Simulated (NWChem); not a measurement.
System meant: GaNH₆O₂; SMILES of its parts N.[GaH]([OH])[OH]

Here is an NWChem input.

```
start job
memory heap 200 mb stack 900 mb global 1100 mb
geometry units angstroms noautoz
  Ga     0.262717     0.048848    -0.426573
  H      0.432868     0.028337    -1.987767
  O      0.490949     1.597347     0.504759
  H      1.220978     1.563732     1.129159
  O      0.628201    -1.425633     0.576576
  H      1.182949    -2.077713     0.140389
  N     -1.786249     0.067955     0.031561
  H     -1.942167    -0.747804     0.625283
  H     -2.485631     0.086375    -0.708295
  H     -1.867447     0.910941     0.603944
end
basis spherical
  * library def2-svp
end
dft
  odft
  mult 2
  xc pbe0
  iterations 150
  mulliken
end
task dft energy
```

End of the output:

```
 Summary of "ao basis" -> "" (spherical)
 ------------------------------------------------------------------------------
       Tag                 Description            Shells   Functions and Types
 ---------------- ------------------------------  ------  ---------------------
 *                          def2-svp                  on all atoms

                                 NWChem DFT Module
                                 -----------------

 Summary of "ao basis" -> "ao basis" (spherical)
 ------------------------------------------------------------------------------
       Tag                 Description            Shells   Functions and Types
 ---------------- ------------------------------  ------  ---------------------
 Ga                         def2-svp                12       32   5s4p3d
 H                          def2-svp                 3        5   2s1p
 O                          def2-svp                 6       14   3s2p1d
 N                          def2-svp                 6       14   3s2p1d

 Summary of "ao basis" -> "ao basis" (spherical)
 ------------------------------------------------------------------------------
       Tag                 Description            Shells   Functions and Types
 ---------------- ------------------------------  ------  ---------------------
 Ga                         def2-svp                12       32   5s4p3d
 H                          def2-svp                 3        5   2s1p
 O                          def2-svp                 6       14   3s2p1d
 N                          def2-svp                 6       14   3s2p1d

  number of electrons :                   60
  multiplicity        :                    2
 ------------------------------------------------------------------------
  no. of electrons and multiplicity not compatible                  60
 ------------------------------------------------------------------------
 ------------------------------------------------------------------------
  current input line :
    25: task dft energy
 ------------------------------------------------------------------------
 ------------------------------------------------------------------------
 There is an error in the input file
 ------------------------------------------------------------------------
 For more information see the NWChem manual at https://nwchemgit.github.io

0: no. of electrons and multiplicity not compatible:Received an Error in Communication
```

Can this run be used? If not, why, and what is the fix?

The input was rejected before any calculation. Cause: the multiplicity doesn't fit the number of electrons (an even count wants an odd multiplicity, and the reverse). This input runs:
```
start job
memory heap 200 mb stack 900 mb global 1100 mb
geometry units angstroms noautoz
  Ga     0.262717     0.048848    -0.426573
  H      0.432868     0.028337    -1.987767
  O      0.490949     1.597347     0.504759
  H      1.220978     1.563732     1.129159
  O      0.628201    -1.425633     0.576576
  H      1.182949    -2.077713     0.140389
  N     -1.786249     0.067955     0.031561
  H     -1.942167    -0.747804     0.625283
  H     -2.485631     0.086375    -0.708295
  H     -1.867447     0.910941     0.603944
end
basis spherical
  * library def2-svp
end
dft
  xc pbe0
  iterations 150
  mulliken
end
task dft energy
```
It converges to -2132.85731 Ha (PBE0/def2-SVP).
